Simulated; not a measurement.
The numbers below are computed, except where a source is named.
Species: O. Configuration: [He] 2s2 2p4. Level of theory: non-relativistic Kohn-Sham, TPSS, spin-polarised, spherical densities, point nucleus; open shells are filled with parallel spins first; meta-GGA in the generalised Kohn-Sham scheme (a radial shooting solver on a logarithmic mesh with Libxc functionals).

Unscreened Slater integrals over Kohn-Sham orbitals (hartree). They are taken over the spin-up orbitals.

integral      value
F0(2p,2p)   0.76269
F2(2p,2p)   0.33783
F0(2p,2s)   0.78343
G1(2p,2s)   0.47437
F0(2p,1s)    1.1142
G1(2p,1s)   0.11328
F0(2s,2s)   0.80995
F0(2s,1s)    1.1534
G0(2s,1s)  0.082657
F0(1s,1s)    4.7237

Derived for the open shells (J is the average intra-shell exchange parameter used in DFT+U). 2p: J = F2/5 = 0.06757 hartree; in LS coupling 1D lies 6 F2/25 = 0.08108 hartree above 3P.

The run behind this took 0.21 s (wall time) on one thread (processor not recorded).
